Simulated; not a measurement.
Program: an electronic-structure code.

Input file:

```yaml
crystal:
  periodic: [false, false, false]
  atoms:
    - { symbol: Ge, position_ang: [0.028216, -0.062695, 0.015369] }
    - { symbol: H, position_ang: [-0.048376, -0.207174, 1.536559] }
    - { symbol: C, position_ang: [1.851268, -0.00547, -0.656031] }
    - { symbol: H, position_ang: [2.351032, -0.960644, -0.484875] }
    - { symbol: H, position_ang: [1.851906, 0.199849, -1.72709] }
    - { symbol: H, position_ang: [2.416971, 0.778125, -0.150885] }
    - { symbol: F, position_ang: [-0.692624, 1.472476, -0.350353] }
    - { symbol: H, position_ang: [-0.838393, -1.108367, -0.689196] }
basis:
  gaussian: { orbitals: def2-SVP }
hamiltonian:
  xc: hf
md:
  timestep: 0.5
  n_steps: 25
  ensemble: nvt_langevin
  temperature: 1000.0
  initial_velocities: maxwell_boltzmann
  seed: 556167
  masses: [{ species: H, mass: 2.014 }]
  temperature_schedule: [{ n_steps: 500, end_temperature: 100.0 }]
```

Launched with:

```bash
$ dft run input.yaml --threads 1 --pin off --max-ram 2048MiB --backend cpu --events-out ev --progress --plain --runs-dir out
```

**Question.** What does the program answer?

**Answer.** The program refused the input.

```
Error: invalid value for `md.temperature_schedule`: takes 500 steps (the sum of its n_steps), more than the run's md.n_steps: 25 — raise that, or shorten the schedule
```

Time and hardware: the run behind this (8 atoms in its input) lasted 0.03 s of wall time on one thread of Arm Neoverse V1. The host was shared, so the time is rough. The program was a development build.
